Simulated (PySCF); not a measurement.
Positional isomers: azulene boryl. All species are isolated molecules in the gas phase. One relaxed conformer stands for each flexible species; it need not be the lowest. Strings in code marks are SMILES.

The numbers are results of PBE0-D3(BJ)/def2-TZVP // PBE0-D3(BJ)/def2-SVP (PySCF), not measurements. Excitations are Tamm–Dancoff values on a coarser integration grid. The basis has no diffuse functions, so Rydberg states are missing or too high.

```
species               S1 oscillator strength  T1 excitation (TDA) (eV)  HOMO–LUMO gap (eV)
--------------------  ----------------------  ------------------------  ------------------
`c1cc2cc(cc-2ccc1)B`                   0.015                      1.58                3.09
`Bc1ccc2cccc-2cc1`                     0.014                      1.47                2.97
`c1(c2cccccc-2cc1)B`                   0.004                      2.22                3.77
`c1(B)cccc2cccc-2c1`                   0.020                      1.98                3.58
`Bc1ccccc2cccc1-2`                     0.016                      1.45                2.98
```
